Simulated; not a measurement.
Cost and result up the ladder for OsCp(CO)2(CN) (C8H5NO2Os) (17 atoms). Charge 0, multiplicity 1. Geometry: PBE-D4/def2-SVP.

```xyz
17

Os   -0.110   -0.481    0.448
C    -0.313    1.728   -0.207
C    -0.676    0.907   -1.328
C     0.462    0.133   -1.717
C     1.554    0.476   -0.830
C     1.075    1.457    0.096
H    -0.963    2.447    0.304
H    -1.674    0.848   -1.779
H     0.503   -0.579   -2.550
H     2.574    0.079   -0.879
H     1.665    1.939    0.886
C    -0.169   -0.422    2.332
O    -0.180   -0.338    3.492
C     0.502   -2.265    0.508
O     0.914   -3.353    0.507
C    -2.014   -1.137    0.414
N    -3.149   -1.440    0.303
```

Hardware A = 2 threads of AMD EPYC 7R13 on a shared host and a share (18 GiB) of an NVIDIA H100 80GB HBM3; B = 2 threads of AMD EPYC 7R13 on a shared host. Times are rough, and most runs start from the orbitals of an earlier one. PBE0-D4/def2-TZVP serves as the yardstick here, not as an exact answer. Differences are given only for rows in sets of like size (and for xTB, whose basis is part of the method), since another set adds its own error. Binding counts from free atoms at the same level (Os quintet, C triplet, H doublet, O triplet, N quartet; other spins of the atoms weren't run), without zero-point energy or a counterpoise term.

In the def2 sets Os takes a core potential; there is no spin–orbit coupling. B3LYP takes the VWN-RPA correlation. HSE06 is defined as in plane-wave codes, on full-range PBE exchange. Correlated methods freeze 11 core orbitals; core or outer-core shells of Os are correlated, in sets that lack core-valence functions. Single mean-field runs in def2-TZVP are fitted with def2-universal-jkfit.

Correlated methods converge slowly with the basis.

| level | functions | wall time |
| --- | --- | --- |
| B3LYP-D4/def2-TZVP [A] | 411 | 1.8 s |
| revPBE-D4/def2-TZVP [A] | 411 | 1.9 s |
| PBE-D4/def2-TZVP [A] | 411 | 2.2 s |
| PBE0-D4/def2-TZVP [A] | 411 | 2.7 s |
| r2SCAN-D4/def2-TZVP (with forces) [A] | 411 | 3.1 s |
| HSE06-D4/def2-TZVP (with forces) [A] | 411 | 3.2 s |
| PBE-D4/def2-SVP [B] | 211 | 6.5 s |
| PBE0-D4/def2-SVP [B] | 211 | 10 s |
| CCSD(T)/def2-TZVP [A] | 411 | 61 s |

Task: Estimate what each level gives for the binding energy per atom (eV).

Result: 
```tsv
level	binding energy per atom (eV)	difference from PBE0-D4/def2-TZVP (eV)	remarks
B3LYP-D4/def2-TZVP [A]	5.33	-0.11	–
revPBE-D4/def2-TZVP [A]	5.48	0.04	–
PBE-D4/def2-TZVP [A]	5.66	0.21	–
PBE0-D4/def2-TZVP [A]	5.45	0.00	–
r2SCAN-D4/def2-TZVP (with forces) [A]	5.42	-0.02	–
HSE06-D4/def2-TZVP (with forces) [A]	5.45	0.01	–
PBE-D4/def2-SVP [B]	5.71	–	–
PBE0-D4/def2-SVP [B]	5.49	–	–
CCSD(T)/def2-TZVP [A]	5.24	-0.21	test for broken spin undecided
```
